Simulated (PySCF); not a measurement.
Positional isomers: n-butane trifluoromethyl+silyl. Isolated molecules, 0 K electronic values unless said otherwise. One relaxed conformer stands for each flexible species; it need not be the lowest. Strings in code marks are SMILES. All members: neutral, multiplicity 1. Level: PBE-D3(BJ)/def2-TZVP // B3LYP-D3(BJ)/def2-SVP (PySCF). Delta-SCF ions had no search for a lower state.  The removal energy is E(N − 1 electrons) − E(N electrons) at the parent's geometry; ε(HOMO) is measured against the vacuum level.

```
species                                                                     −ε(HOMO) (eV)  vertical ionisation energy (Delta-SCF) (eV)
--------------------------------------------------------------------------  -------------  -------------------------------------------
`C[C@@H]([SiH3])CCC(F)(F)F` (Si–C–C–C torsion -63°, C–C–C–C torsion -176°)           7.18                                         9.99
`C[C@H]([C@@H](C)[SiH3])C(F)(F)F` (C–C–C–Si torsion 71°)                             7.23                                        10.00
`C[C@@H]([SiH3])[C@H](C)C(F)(F)F` (Si–C–C–C torsion 66°)                             7.23                                        10.03
`CC[C@@H]([SiH3])CC(F)(F)F` (C–C–C–Si torsion -63°, Si–C–C–C torsion -64°)           7.24                                        10.03
`CC[C@@](C)([SiH3])C(F)(F)F` (C–C–C–Si torsion 56°)                                  7.38                                        10.11
`FC(F)(F)CCCC[SiH3]`                                                                 7.44                                     withheld
`CCC[C@@H]([SiH3])C(F)(F)F` (C–C–C–C torsion 176°, C–C–C–Si torsion 59°)             7.64                                        10.30
```

Question: Fit vertical ionisation energy (Delta-SCF) = a + b·x to the 6 complete rows by least squares, with x = −ε(HOMO) in eV. Give a, b and the rms residual, and predict the withheld value.

Answer: Means of the 6 rows: x̄ = 7.3167, ȳ = 10.077 eV. Σ(x − x̄)² = 0.14813 and Σ(x − x̄)(y − ȳ) = 0.10043, so b = 0.678 and a = ȳ − b·x̄ = 5.116 eV. The rms residual is 0.010 eV. At x = 7.44 the line gives 10.16 eV. The run for `FC(F)(F)CCCC[SiH3]` gave 10.07 eV, so the line is off by 0.09 eV, more than twice the rms residual.

Codes: PySCF.
